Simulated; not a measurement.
Results of a calculation; reference values are marked as such.
Species: Xe X. Configuration: [Kr] 4d9.

Code: a radial shooting solver on a logarithmic mesh with Libxc functionals. Model: scalar-relativistic Kohn-Sham, HCTH/407, spin-polarised, spherical densities, point nucleus; open shells are filled with parallel spins first (spin-orbit coupling, left out, can overturn this in heavy ions).

Energy parts (eV):
total: -202167.864
kinetic: 212610.662
electron-nucleus: -482868.111
Hartree: 73171.928
exchange-correlation: -5082.343

Orbitals (lengths in bohr, moments of r in powers of bohr; r(max) is where P^2 peaks):
orbital  occ.  eigenvalue (eV)      <r^4>      <r^2>   r(max)
1s up       1        -34509.07  2.437e-06  0.0009645  0.01716
1s down     1        -34509.06  2.437e-06  0.0009645  0.01716
2s up       1        -5499.432  0.0004119    0.01549  0.09698
2s down     1        -5498.994  0.0004119    0.01549  0.09698
2p up       3        -4952.305  0.0002981    0.01227  0.07779
2p down     3        -4951.961  0.0002981    0.01227  0.07779
3s up       1        -1238.975    0.01738     0.1070   0.2788
3s down     1        -1238.744    0.01737     0.1070   0.2788
3p up       3        -1062.066    0.01818     0.1070   0.2726
3p down     3        -1061.803    0.01816     0.1070   0.2726
3d up       5        -799.8768    0.01560    0.09266   0.2253
3d down     5        -799.4857    0.01558    0.09262   0.2254
4s up       1        -335.9856     0.4608     0.5643   0.6577
4s down     1        -334.6671     0.4614     0.5644   0.6576
4p up       3        -279.0098     0.6003     0.6366   0.6879
4p down     3        -277.7007     0.6021     0.6372   0.6878
4d up       5        -194.9046     0.9877     0.7910   0.7335
4d down     4        -193.6459     0.9978     0.7939   0.7335
5s up       0        -131.2746      8.764      2.524    1.438
5s down     0        -131.0453      8.820      2.536    1.447
5p up       0        -113.4024      12.31      2.987    1.570
5p down     0        -113.2813      12.30      2.991    1.578

The highest occupied level is 4d down at -193.65 eV. Summed over all electrons, <r^2> = 13.97 bohr^2, which gives a Langevin (diamagnetic) susceptibility term of -11.1 x 10^-6 cm^3/mol. Spin moment in Bohr magnetons: 1. The density falls to 0.001 e/bohr^3 at r = 2.14 bohr. For comparison, the ionisation energy in NIST's Atomic Spectra Database is 202 eV (theoretical). In exact Kohn-Sham theory the highest level is minus the ionisation energy, but local and semilocal functionals leave it too shallow, through self-interaction and a potential that decays too fast; potentials with the right tail come closer.

Run time: the calculation behind this needed 0.23 s of wall time on one thread (processor not recorded).
